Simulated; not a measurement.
Species: neutral plutonium. Configuration: [Rn] 5f6 7s2. Method: scalar-relativistic Kohn-Sham, PBEsol, spin-polarised, spherical densities, finite nucleus; open shells are filled with parallel spins first (spin-orbit coupling, left out, can overturn this in heavy ions); Fermi nuclear charge, rms radius 5.8948 fm; computed with a radial shooting solver on a logarithmic mesh with Libxc functionals.

X-ray form factor f0, the Fourier transform of the density (f0(0) = 94):

sin(theta)/lambda (1/angstrom),f0 (electrons)
0.05,92.336
0.1,88.467
0.15,83.913
0.2,79.249
0.25,74.672
0.3,70.344
0.4,62.764
0.5,56.533
0.6,51.286
0.8,42.826
1,36.381
1.25,30.162
1.5,25.185
2,18.205

Run time: the calculation behind this took 0.36 s of wall time on one thread (processor not recorded).
